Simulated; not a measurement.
Ideal-gas functions of Cl$_{2}$GeH$_{4}$OSi (`[OH][Ge]([SiH3])([Cl])[Cl]`) at 600 K and 1 bar, from a frequency run at PBE0-D4/def2-TZVP.

Molar mass 191.63 g/mol, point group Cs (symmetry number 1), electronic degeneracy 1, moments of inertia 312.065, 351.655, 462.108 u Å². Harmonic wavenumbers (cm⁻¹, unscaled): 79, 83, 100, 149, 154, 199, 249, 346, 421, 425, 519, 521, 728, 853, 924, 930, 931, 2242, 2265, 2266, 3873.

Use S(trans) = R[1.5 ln M + 2.5 ln T − 1.1517]; rotational temperatures θ = 24.2544 K / I; S(rot) = R[ln(√π/σ · √(T³/θAθBθC)) + 1.5]; for each mode x = 1.438777 ν̃/T, S = R[x/(eˣ − 1) − ln(1 − e⁻ˣ)] and H = RT x/(eˣ − 1); 1 cm⁻¹ = 0.0119627 kJ/mol; R = 8.31446 J/(mol·K).

By hand: the entropy, in J/(mol·K).

Translation 188.9. Rotation: θ = 0.0777, 0.069, 0.0525 K, giving 131.0. Vibration, mode by mode: 22.16, 21.75, 20.21, 16.92, 16.64, 14.54, 12.72, 10.10, 8.58, 8.51, 7.01, 6.98, 4.66, 3.68, 3.22, 3.18, 3.17, 0.25, 0.24, 0.23, 0.01, in all 184.8. Electronic 0.0. Sum 504.7 J/(mol·K).

By hand: H − E and G − E in kJ/mol, counted from the electronic energy.

Zero-point energy ½ × 18257 × 0.0119627 = 109.2; thermal vibration 51.0; translation, rotation and pV give 4 RT = 20.0. H − E = 180.2 kJ/mol, and G − E = 180.2 − 600 × 504.7/1000 = -122.6 kJ/mol.

Vibration gives 37 % of the entropy, 81.0 J/(mol·K) of it from the modes under 150 cm⁻¹: soft modes count most, and the harmonic formula is weakest for them. The sum counts one conformer and one mirror image; others add a mixing term.

Wall times of runs on this molecule (9 atoms): PBE0-D4/def2-TZVP relaxation, 35 s; PBE0-D4/def2-TZVP vibrational analysis, 3.3 min. They ran on 4 threads of Arm Neoverse V1. The hosts were shared with other jobs. The program was a development build.
